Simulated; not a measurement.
Reactions of BH$_{6}$InSi (`B[SiH2][InH2]`).

Gas-phase electronic energies from the program, PBE0-D4/def2-TZVP geometries. CCSD(T)/CBS adds triple-zeta CCSD(T) − MP2 to the extrapolated MP2 energy (def2 sets, frozen cores). This one scheme is used for every species. DFT in def2-TZVPP. def2 core potentials past Kr. For Br, In outer-core shells are correlated without core-valence functions, which leaves a few kJ/mol of doubt a bond. Scalar relativity is left out up to krypton. Each species was taken in one conformer, which may not be the lowest. Close contacts that the SMILES don't draw, and that count in the energies: N···B 1.89 Å in `B1C=NC1`; N···B 1.93 Å in `BB1C=NC1`.

```
                                                     reaction  PBE0-D4 (kJ/mol)  B2PLYP (kJ/mol)  ωB97M-V (kJ/mol)
            `B[SiH2][InH2]` + `CBr` → `B[SiH2]CBr` + `[InH3]`                80               66                64
          `B[SiH2][InH2]` + `N=CO` → `BOC=N` + `[SiH3][InH2]`               -90             -115              -110
                `B[SiH2][InH2]` + NH₃ → `B[SiH2]N` + `[InH3]`                35               13                15
      `B[SiH2][InH2]` + `OC(O)O` → `BOC(O)O` + `[SiH3][InH2]`              -120             -143              -138
            `B[SiH2][InH2]` + `CBF` → `[SiH3][InH2]` + `BCBF`                -1              -14               -13
                `B[SiH2][InH2]` + H–F → `B[SiH2]F` + `[InH3]`               -46              -78               -72
    `B[SiH2][InH2]` + `B1C=NC1` → `BB1C=NC1` + `[SiH3][InH2]`                17                7                11
      `B[SiH2][InH2]` + `CC(N)F` → `BCC(N)F` + `[SiH3][InH2]`                15                0                 0
  `B[SiH2][InH2]` + `B[SiH2]C` → `B[SiH2]B[SiH2]C` + `[InH3]`                59               58                57
`B[SiH2][InH2]` + `CCN[SiH3]` → `BNCC` + `[SiH3][SiH2][InH2]`              -123             -125              -119
```

Problem. Give the CCSD(T)/CBS values in the same order. (Best estimate.)

Solution. Computed: 71, -104, 26, -129, -6, -59, 16, 8, 62, -117 kJ/mol.

Largest T1 diagnostic: 0.015, for `BOC=N`.

Wall-clock times of runs on species here (2 to 15 atoms): PBE0-D4/def2-TZVPP single point (24 runs), 0.15 to 10 s each; B97M-V/def2-TZVPP single point (20 runs), 0.45 to 21 s each; wB97M-V/def2-TZVPP single point (24 runs), 0.55 to 24 s each; PBE0-D4/def2-TZVP relaxation (24 runs), 0.76 s to 1.7 min each; CCSD(T)/def2-TZVPP single point (24 runs), 0.25 s to 9.3 min each; PBE0-D4/def2-TZVP vibrational analysis (20 runs), 1.2 s to 5 min each. They ran on 2 to 4 threads of various AMD EPYC, Arm Neoverse and Intel Xeon processors (where recorded). Some hosts were shared, so the times are rough. The program was a development build.
